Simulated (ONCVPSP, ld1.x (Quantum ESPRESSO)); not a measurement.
# Hardness and transferability of assorted potentials

Generated with ld1.x 7.5 (TM, RRKJ, ultrasoft, PAW), atompaw 4.2 or ONCVPSP 4.0.1. The cutoff is in Ry: for ld1.x and atompaw files where the sum of valence levels is converged to 10 mRy in a Bessel basis, for ONCV files where the hardest occupied wave has 1 mHa per electron of residual kinetic energy. The error is the largest all-electron minus pseudo excitation energy over each file’s own test configurations (ionisations up to +4, promotions, holes and added fractions of an electron), all of which were solved. The labels leave out finer settings (local radius, basis sizes, second energies), which also bear on the numbers. Spin-polarised tests are not counted. The rows are a selection from randomly drawn settings: files with unsolved tests, undetermined cutoffs or missed reference levels are left out.

A true bound ghost makes a file unfit for plane-wave use even where its test errors are small: the radial tests pick states by their node count and pass the ghost by.

```csv
element,potential,cutoff (Ry),largest error (meV),bound ghosts
Sc,"ONCV, PBE, scalar-relativistic, rc 1.85/1.75/1.45 (spd), local smoothed, core correction yes, reference 3s2 3p6 3d1 4s1, qcut 6.6/8/5.8, projectors 2/2/2",200,+41,none
V,"ONCV, LDA (Perdew-Zunger), scalar-relativistic, rc 1.45/1.60/1.55 (spd), local smoothed, core correction yes, reference 3s2 3p6 3d3 4s1.75, qcut 9.8/10.5/8.6, projectors 2/2/2",62,-1.3,none
Br,"ONCV, BLYP, scalar-relativistic, rc 1.10/1.15/1.10 (spd), local d, core correction yes, reference 3s2 3p6 3d10 4s2 4p4.5, qcut 8.5/9.6/11.9, projectors 2/2/0",158,-24,s
Bi,"ONCV, PBE, scalar-relativistic, rc 1.95/1.95/1.75 (spd), local smoothed, core correction no, reference 5d10 6s2 6p3, qcut 2.8/4.1/8.5, projectors 2/3/2",72,-105,"p, s"
Np,"ONCV, LDA (Perdew-Wang 92), scalar-relativistic, rc 2.65/2.45/3.60/1.65 (spdf), local smoothed, core correction yes, reference 5f4 6s2 6p6 6d1.5 7s1.5, qcut 3.8/5.6/4.9/9.3, projectors 2/1/2/2",74,+158,none
```

**Question.** Fill in the row for Sb: PAW, PBEsol, scalar-relativistic, rc 2.15/2.55/1.15 (spd), local smoothed, core correction yes, reference 4d10 5s2 5p1.

**Answer.** cutoff 110 Ry, largest error -79 meV, bound ghosts: none.

**Question.** Fill in the row for Pt: ONCV, PBE, non-relativistic, rc 1.70/1.45/1.50 (spd), local smoothed, core correction yes, reference 5s2 5p6 5d9 6s1, qcut 8.8/8.9/5.8, projectors 2/2/2.

**Answer.** cutoff 64 Ry, largest error -4.0 meV, bound ghosts: none.

**Question.** Fill in the row for Cl: ONCV, PBE, scalar-relativistic, rc 1.25/1.45/1.20 (spd), local smoothed, core correction no, reference 3s2 3p5, qcut 4.1/4.8/7.9, projectors 3/2/2.

**Answer.** cutoff 167 Ry, largest error +38 meV, bound ghosts: s.

Timing: 8 timed runs behind this took 2.8 to 9.6 s of wall time each (median 5.1 s), on one thread (processor not recorded).
